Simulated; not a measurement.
`C=N[SiH2]O[SiH3]` + `NC(F)(F)N[SiH3]` → `C=N[SiH2]N[SiH3]` + `NC(F)(F)O[SiH3]`  (redistribution)

Computed with an electronic-structure code on PBE0-D4/def2-TZVP structures; ΔE is electronic, products minus reactants. CCSD(T)/CBS is the MP2 limit (def2-TZVPP, def2-QZVPP) plus CCSD(T) − MP2 in def2-TZVPP, frozen cores. DFT in def2-TZVPP. Each species was taken in one conformer, which may not be the lowest.

`C=N[SiH2]O[SiH3]`:

```xyz
12

C    -1.354   -1.422    1.316
N    -1.903   -0.531    0.620
Si   -1.149    0.462   -0.575
O     0.445    0.149   -0.773
Si    1.986    0.632   -0.527
H    -1.939   -1.991    2.048
H    -0.289   -1.689    1.247
H    -1.840    0.198   -1.857
H    -1.328    1.870   -0.144
H     2.671   -0.357    0.344
H     2.692    0.713   -1.830
H     2.010    1.966    0.132
```

`NC(F)(F)N[SiH3]`:

Z-matrix (Å, degrees):
```
C
F 1 1.372
F 1 1.378 2 103.2
N 1 1.408 2 107.0 3 -120.2
N 1 1.391 2 113.3 3 117.7
H 4 1.010 1 111.2 2 42.3
H 4 1.011 1 111.1 2 166.0
Si 5 1.739 1 122.2 2 87.5
H 5 1.008 1 113.8 2 -72.2
H 8 1.484 5 111.7 1 74.6
H 8 1.486 5 103.9 1 -168.1
H 8 1.483 5 113.0 1 -49.1
```

`C=N[SiH2]N[SiH3]`:

Cartesian coordinates in Å:
```
C -0.100 1.702 -1.987
N -0.506 0.543 -1.720
Si -1.134 0.082 -0.159
N -0.244 -1.216 0.525
Si 1.159 -1.118 1.527
H -0.099 2.538 -1.267
H 0.287 1.942 -2.985
H -1.066 1.233 0.788
H -2.534 -0.351 -0.392
H -0.485 -2.136 0.183
H 2.379 -1.632 0.846
H 1.354 0.315 1.860
H 0.988 -1.902 2.781
```

`NC(F)(F)O[SiH3]`:

Z-matrix (Å, degrees):
```
C
F 1 1.362
F 1 1.378 2 103.3
N 1 1.398 2 109.4 3 120.6
O 1 1.345 2 111.2 3 -116.8
H 4 1.011 1 111.3 2 -68.9
H 4 1.010 1 110.6 2 167.4
Si 5 1.672 1 125.4 2 35.6
H 8 1.481 5 110.3 1 -74.9
H 8 1.481 5 110.6 1 47.5
H 8 1.479 5 103.8 1 166.7
```

(1) Is it downhill or uphill in electronic energy at CCSD(T)/CBS, and by how much? (An estimate is asked.)

(2) What do these levels give: ωB97X-V, PBE, CCSD(T)/def2-TZVPP, HF/def2-QZVPP, MP2/def2-QZVPP, CCSD/CBS(def2)? (Estimate.)

Largest T1 diagnostic among the species: 0.013.

Answers

(1) The calculation gave: Uphill: ΔE = +65.6 kJ/mol.

(2) Computed: ωB97X-V 63.7, PBE 60.3, CCSD(T)/def2-TZVPP 64.2, HF/def2-QZVPP 66.7, MP2/def2-QZVPP 67.4, CCSD/CBS(def2) 66.6 kJ/mol.

Wall-clock times of runs on species here (11 to 13 atoms): PBE0-D4/def2-TZVPP single point (4 runs), 1.4 to 9.6 s each; wB97X-V/def2-TZVPP single point (4 runs), 3.2 to 17 s each; MP2/def2-QZVPP single point (4 runs), 9.5 to 61 s each; PBE0-D4/def2-TZVP relaxation (4 runs), 14 s to 3.2 min each; PBE0-D4/def2-TZVP vibrational analysis (2 runs), 1.8 to 3.5 min each; CCSD(T)/def2-TZVPP single point (4 runs), 92 s to 7.5 min each. They ran on 4 threads of various AMD EPYC, Arm Neoverse and Intel Xeon processors (where recorded). Some hosts were shared, so the times are rough. The program was a development build.
